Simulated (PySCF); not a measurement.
**Simulated characterisation data**

- geometry: GFN2-xTB
- σ from GIAO-PBE0/pcSseg-1
- program: PySCF 2.14
- one conformer, equivalent nuclei averaged, non-relativistic, gas phase

Scale: ¹H, ¹³C against TMS (reference shieldings calculated alike). Splittings of carbon signals by F and P are missing where no couplings were computed. Where no couplings were computed, multiplicities follow the n + 1 count of equivalent neighbours, and m marks all less simple cases (inequivalent or close neighbours, rings, F or P nearby). Shifts are as computed. Against solution values, carbons near 30 ppm lie about +3 ppm off and those near 130 ppm about +5 ppm. Of 1211 compounds with measured shifts, 218 miss one by over three times the rms of a fit or turn the order of signals round; such compounds aren't used in these exercises.

**1.** `InChI=1S/CH9ClO2Si3/c1-3-6-4-7-5-2/h5-7H2,1H3`. ¹H NMR (400 MHz, computed): δ 5.56 (t, 2H), 5.37 (t, 2H), 4.85 (s, 2H), 3.76 (s, 3H). ¹³C{¹H} NMR (computed): δ 49.2 (CH3).

**2.** `C#C[P@](=O)(C(=C)C)C(C)C`, C8H13OP. ¹H NMR (400 MHz, computed): δ 6.50 (m, 1H), 6.36 (m, 1H), 2.23 (m, 1H), 2.02 (m, 3H), 1.69 (m, 1H), 1.49 (m, 3H), 1.06 (m, 3H). ¹³C{¹H} NMR (computed): δ 147.6 (C), 138.2 (CH2), 96.5 (CH), 85.9 (C), 34.2 (CH), 20.0 (CH3), 16.5 (CH3), 14.9 (CH3).

**3.** SMILES C(=C)(C)P1CCC(=O)CC1, C8H13OP. ¹H NMR (400 MHz, computed): δ 5.72 (m, 1H), 5.22 (m, 1H), 2.58 (m, 4H), 2.05 (m, 4H), 1.99 (m, 3H). ¹³C{¹H} NMR (computed): δ 214.5, 159.2, 122.8, 42.5, 32.9, 25.0.

**4.** `CC=[P@]1(C)C=CC(OC)=C1`, C8H13OP. ¹H NMR (400 MHz, computed): δ 6.78 (m, 1H), 6.54 (m, 1H), 4.49 (m, 1H), 3.90 (s, 3H), 1.77 (m, 1H), 1.75 (m, 3H), 1.64 (m, 3H). ¹³C{¹H} NMR (computed): δ 176.0 (C), 148.4 (CH), 141.1 (CH), 93.3 (CH), 57.9 (CH3), 30.2 (CH), 14.2 (CH3), 13.3 (CH3).

Timing: 4 timed runs behind this (PBE0/pcSseg-1 NMR shielding; inputs of 16 to 23 atoms) needed 43 s to 2.7 min of wall time each, on one thread of Arm Neoverse V2 or Intel Xeon Platinum 8259CL (where recorded). Some hosts were shared with other jobs, which can slow a run.
